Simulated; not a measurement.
`BCCBO` + `[SiH3][Al]([SiH3])[SiH3]` → `O[BH][Al]([SiH3])[SiH3]` + `BCC[SiH3]`  (redistribution)

Program: an electronic-structure code. Geometries: PBE0-D4/def2-TZVP. ΔE: electronic, gas phase. CCSD(T)/CBS adds triple-zeta CCSD(T) − MP2 to the extrapolated MP2 energy (def2 sets, frozen cores). DFT in def2-TZVPP. One conformer a species, not always the lowest.

```json
{"level": "PBE-D4", "ΔE (eV)": "0.57"}
{"level": "HF/def2-QZVPP", "ΔE (eV)": "0.60"}
{"level": "MP2/def2-QZVPP", "ΔE (eV)": "0.48"}
{"level": "CCSD/CBS(def2)", "ΔE (eV)": "0.54"}
```

**Question.** What does CCSD(T)/CBS give? (An estimate is asked.)

**Answer.** The program gave: +0.52 eV. The listed levels differ from it by 0.05, 0.08, -0.04, 0.02 eV.

Largest T1 diagnostic among the species: 0.015.

In def2-TZVPP, CCSD(T) changes the Hartree–Fock value by −0.08 eV (the triples alone add −0.02 eV) and MP2 changes it by −0.12 eV.

CCSD(T)/CBS has its own doubt, a few kJ/mol and more with outer-core shells, so smaller differences from it don't rank the levels.

Wall times of runs on species here (13 atoms): PBE-D4/def2-TZVPP single point (4 runs), 2.3 to 3.8 s each; PBE0-D4/def2-TZVP vibrational analysis, 2.8 min. They ran on 4 threads of Arm Neoverse V1 or Arm Neoverse V2. The hosts were shared with other jobs. The program was a development build.
